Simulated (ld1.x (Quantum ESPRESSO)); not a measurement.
**Pseudopotential generation for iridium: RRKJ, LDA (PZ), scalar-relativistic.**

- Element: iridium
- Generator: ld1.x (Quantum ESPRESSO) 7.5
- Type: norm-conserving RRKJ (Kleinman–Bylander form)
- Functional: LDA (PZ)
- Relativity: scalar-relativistic
- Frozen core: [Xe] 4f14
- Valence charge: 9
- Reference configuration: 5d7 6s1.75 6p0.25
- Partial waves: 6s (bound): rc 1.75 bohr; 6p (bound): rc 2.95 bohr; 5d (bound): rc 1.60 bohr
- Local potential: all-electron potential smoothed inside 2.40 bohr (lloc = -1)
- Core correction: a·sin(br)/r model core inside 1.15 bohr

All-electron outer shells of the reference configuration (LDA (PZ), scalar-relativistic, ld1.x):

| shell | level (eV) | outermost node (bohr) | outermost maximum (bohr) |
| --- | --- | --- | --- |
| 4f | -63.04 | – | 0.39 |
| 5p | -55.42 | 0.54 | 1.01 |
| 5d | -7.83 | 0.59 | 1.31 |
| 6s | -6.95 | 1.17 | 2.38 |
| 6p | -1.63 | 1.39 | 3.43 |

(1) Is a potential produced?

## Answers

(1) No. ld1.x (Quantum ESPRESSO) 7.5 stopped with "compute_chi: n is too large": the Bessel-function wave could not be built (negative determinant in compute_phi), and the routine for χ then failed on it.

Time and hardware: the run behind this lasted 0.11 s of wall time on one thread (processor not recorded).
